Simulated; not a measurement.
**Four-centre ligand exchange**

Start structure (CH4AlClF2, closed shell), relaxed at PBE0-D4/def2-TZVP:

Al1  (-0.751, -0.090, 0.078)
C2  (0.864, -1.121, -0.160)
F3  (-2.014, -0.222, -0.977)
F4  (-1.145, 0.546, 1.567)
H5  (-0.481, 2.575, 0.652)
Cl6  (-0.047, 2.330, -0.537)
H7  (0.709, -2.161, 0.142)
H8  (1.687, -0.725, 0.441)
H9  (1.179, -1.133, -1.206)
(Å)

The step: CH₃AlF₂ ([CH3][Al]([F])[F]) + HCl → AlClF₂ ([F][Al]([F])[Cl]) + CH₄; bonds formed: C2–H5; dative contacts that become bonds: Al1–Cl6; bonds broken: Al1–C2, H5–Cl6. Computed with an electronic-structure code (basis: def2-TZVPP and def2-QZVPP); correlated methods freeze the cores. Extrapolation: Hartree–Fock as exp(−7.88 √X), correlation as X^−2.97. Energies below are by CCSD(T) at an estimated basis limit (MP2 extrapolated from triple and quadruple zeta, plus CCSD(T) − MP2 in triple zeta).

Question: What are the electronic barrier and the energy of the step, from the start structure to the end structure? (An estimate is asked for; the value comes from the calculation.)

Answer: By the calculation: Barrier 0.563 eV; step energy -1.391 eV (downhill); reverse barrier, their difference, 1.954 eV. Barrier and step energy count from the start structure, the reverse barrier from the end structure.

The saddle point: One imaginary mode of 643i cm⁻¹.
```json
{"pair": "Al1–Cl6", "start (Å)": "2.59", "saddle (Å)": "2.37", "end (Å)": "2.08"}
{"pair": "C2–H5", "start (Å)": "4.02", "saddle (Å)": "1.68", "end (Å)": "1.10"}
{"pair": "Al1–C2", "start (Å)": "1.93", "saddle (Å)": "2.01", "end (Å)": "2.56"}
{"pair": "H5–Cl6", "start (Å)": "1.29", "saddle (Å)": "1.43", "end (Å)": "2.79"}
```

Zero-point energy (harmonic, PBE0-D4): ZPE is 1.347 eV at the start and 1.303 eV at the saddle, so the barrier goes from 0.563 to 0.520 eV.

No T1 diagnostic of these runs exceeds 0.012.

Hydrogen chloride, the by-product of chloride precursors, can attack films and sites by steps of this kind.

Labels in which every atom is bracketed show which atoms are joined, not bond orders.

For scale, one of the runs: CCSD(T)/def2-TZVPP, 233 basis functions, launched by `dft run in.yaml --threads 4 --pin off --events-out ev --progress --plain --max-ram 9574MiB`. The run took 2.4 min on 4 CPU threads of an Intel Xeon (shared host), with 4.1 GiB of host memory at its peak.
